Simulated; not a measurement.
Values are calculated unless marked as measured or tabulated.
The bohrium ion Bh+, 106 electrons, occupied as [Rn] 5f14 6d2.5 7s2 7p1.5 (fractional occupations, a model configuration). Code: a radial shooting solver on a logarithmic mesh with Libxc functionals. Model: scalar-relativistic Kohn-Sham, PBE, spin-unpolarised, spherical densities, finite nucleus; Fermi nuclear charge, rms radius 5.97 fm (estimated from 0.836 A^(1/3) + 0.57 fm).

Normalised radial functions P(r) = r R(r), r in bohr:

```
   r/bohr * 5f (the largest magnitude, 1.19, reaches the edge; | marks zero)
 0.001701                             *
 0.002343                             *
 0.003227                             *
 0.004444                             *
  0.00612                             *
 0.008427                             *
  0.01161                             *
  0.01598                             *
  0.02219                             *
  0.03055                             *
  0.04208                             |*
  0.05794                             |  *
   0.0798                             |     *
   0.1099                             |         *
   0.1513                             |             *
   0.2084                             |             *
   0.2893                             |     *
   0.3984                  *          |
   0.5487     *                       |
   0.7556  *                          |
    1.041         *                   |
    1.433                   *         |
    1.973                         *   |
    2.718                            *|
    3.772                             *
    5.195                             *
    7.154                             *
    9.853                             *
```

5f: eigenvalue -51.649 eV, 1 radial node at r = 0.326 bohr, <r> = 0.827 bohr, 90 % of the charge inside 1.27 bohr.

Cost: the calculation behind this took 0.19 s (wall time) on one thread (processor not recorded).
